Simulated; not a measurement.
Consider the ligand exchange at a B–N bond: `NB1NCO1` + H–F → `FB1NCO1` + NH₃.

Program: an electronic-structure code. Geometries: PBE0-D4/def2-TZVP. ΔE: electronic, gas phase. CBS: MP2 limit from def2 TZ/QZ plus the TZ coupled-cluster correction, frozen cores. This one scheme is used for every species. DFT in def2-TZVPP. B3LYP here is the variant with VWN-RPA as its local correlation; programs differ in this. HSE06 is defined as in plane-wave codes. One conformer a species, not always the lowest.

```tsv
level	ΔE (kJ/mol)	difference from CCSD(T)/CBS
LDA (SPW92)	-42.4	2.2
revPBE-D4	-42.1	2.5
r2SCAN-D4	-51.2	-6.6
B3LYP-D4	-47.9	-3.3
r2SCANh-D4	-50.1	-5.5
r2SCAN0-D4	-48.5	-3.9
HSE06-D4	-44.0	0.6
revPBE	-50.4	-5.8
BLYP	-55.0	-10.4
r2SCAN	-52.1	-7.5
B3LYP	-52.6	-8.0
LC-ωPBE	-45.6	-1.0
HF/def2-TZVPP	-57.2	-12.6
CCSD/def2-TZVPP	-48.4	-3.8
HF/CBS(def2)	-57.6	-13.0
CCSD/CBS(def2)	-45.4	-0.8
CCSD(T)/CBS	-44.6	0
```

Task: What do rigid-rotor, harmonic-oscillator terms from PBE0-D4/def2-TZVP frequencies (298.15 K, 1 bar) make of the CCSD(T)/CBS value? (Best estimate.)

Result: The calculation gave: ΔZPE = +2.8 kJ/mol, ΔH = -42.4 kJ/mol, ΔS = 9 J/(mol·K), ΔG = -45.1 kJ/mol.

Largest T1 diagnostic among the species: 0.013.

In def2-TZVPP, CCSD(T) changes the Hartree–Fock value by +9.7 kJ/mol (the triples alone add +0.8 kJ/mol) and MP2 changes it by +13.4 kJ/mol. The D4 term adds +4.7 kJ/mol with B3LYP and +2.6 kJ/mol with PBE0; it sums over pairs of atoms, weighted by their polarisabilities, and B3LYP, whose exchange is more repulsive, gets the larger term. At CCSD(T), def2-SVP lies −14.0 kJ/mol from the extrapolated value and def2-TZVPP −3.0 kJ/mol.

CCSD(T)/CBS has its own doubt, a few kJ/mol and more with outer-core shells, so smaller differences from it don't rank the levels.

Wall-clock times of runs on species here (2 to 10 atoms): revPBE-D4/def2-TZVPP single point (4 runs), 0.15 to 2.9 s each; LC-wPBE/def2-TZVPP single point (3 runs), 0.75 to 3.5 s each; r2SCANh-D4/def2-TZVPP single point (4 runs), 0.45 to 6.5 s each; PBE0-D4/def2-TZVP vibrational analysis (4 runs), 1.2 s to 2.8 min each. They ran on 2 threads of various AMD EPYC and Arm Neoverse processors (where recorded). Some hosts were shared with other jobs. The program was a development build.
